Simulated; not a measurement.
Results of a calculation; reference values are marked as such.
Species: Fl5+. Configuration: [Rn] 5f14 6d9 (not the ground configuration).

Code: a radial shooting solver on a logarithmic mesh with Libxc functionals. Model: non-relativistic Kohn-Sham, PBE, spin-polarised, spherical densities, point nucleus; open shells are filled with parallel spins first (spin-orbit coupling, left out, can overturn this in heavy ions); relativity is left out, which matters for an element this heavy.

Energy parts (eV):
total: -1161698.80
kinetic: 1161516.40
electron-nucleus: -2746183.57
Hartree: 439722.62
exchange-correlation: -16754.26

Orbitals (lengths in bohr, moments of r in powers of bohr; r(90%) holds 90 % of the orbital's charge):
orbital	occ.	eigenvalue (eV)	<r^2>	<r>	r(90%)	<1/r>
1s up	1	-156851.3	0.0002343	0.01325	0.0235	113.4
1s down	1	-156851.3	0.0002343	0.01325	0.0235	113.4
2s up	1	-28470.13	0.003542	0.05501	0.0841	27.14
2s down	1	-28470.06	0.003542	0.05501	0.0841	27.14
2p up	3	-27738.33	0.002586	0.04628	0.0745	27.20
2p down	3	-27738.28	0.002586	0.04628	0.0745	27.20
3s up	1	-7761.645	0.02067	0.1348	0.196	10.89
3s down	1	-7761.616	0.02067	0.1348	0.196	10.89
3p up	3	-7386.425	0.01866	0.1272	0.189	10.87
3p down	3	-7386.398	0.01866	0.1272	0.189	10.87
3d up	5	-6684.745	0.01385	0.1093	0.168	10.85
3d down	5	-6684.703	0.01385	0.1093	0.168	10.85
4s up	1	-2254.827	0.08637	0.2773	0.393	5.144
4s down	1	-2254.790	0.08636	0.2773	0.393	5.144
4p up	3	-2068.786	0.08492	0.2740	0.392	5.080
4p down	3	-2068.745	0.08491	0.2740	0.392	5.080
4d up	5	-1718.694	0.08027	0.2648	0.388	4.960
4d down	5	-1718.643	0.08027	0.2648	0.388	4.960
4f up	7	-1224.694	0.06777	0.2431	0.367	4.788
4f down	7	-1224.646	0.06777	0.2430	0.367	4.788
5s up	1	-605.2552	0.3237	0.5388	0.754	2.556
5s down	1	-605.1703	0.3237	0.5388	0.754	2.556
5p up	3	-522.8400	0.3390	0.5503	0.776	2.477
5p down	3	-522.7547	0.3390	0.5503	0.776	2.477
5d up	5	-372.4661	0.3764	0.5773	0.827	2.308
5d down	5	-372.3735	0.3763	0.5773	0.827	2.308
5f up	7	-178.1333	0.4803	0.6455	0.961	1.994
5f down	7	-178.0016	0.4796	0.6451	0.960	1.995
6s up	1	-147.5254	1.355	1.105	1.55	1.185
6s down	1	-146.9313	1.353	1.104	1.55	1.186
6p up	3	-119.0304	1.558	1.183	1.67	1.099
6p down	3	-118.3905	1.557	1.182	1.67	1.100
6d up	5	-72.6637	2.256	1.416	2.04	0.9040
6d down	4	-71.9848	2.261	1.418	2.05	0.9037

The highest occupied level is 6d down at -71.985 eV. The electron density at the nucleus is 1.077e+06 e/bohr^3. The density falls to 0.001 e/bohr^3 at r = 3.10 bohr. Summed over all electrons, <r^2> = 48.29 bohr^2, which gives a Langevin (diamagnetic) susceptibility term of -38.2 x 10^-6 cm^3/mol. Spin moment in Bohr magnetons: 1.

Cost: the calculation behind this needed 0.26 s of wall time on one thread (processor not recorded).
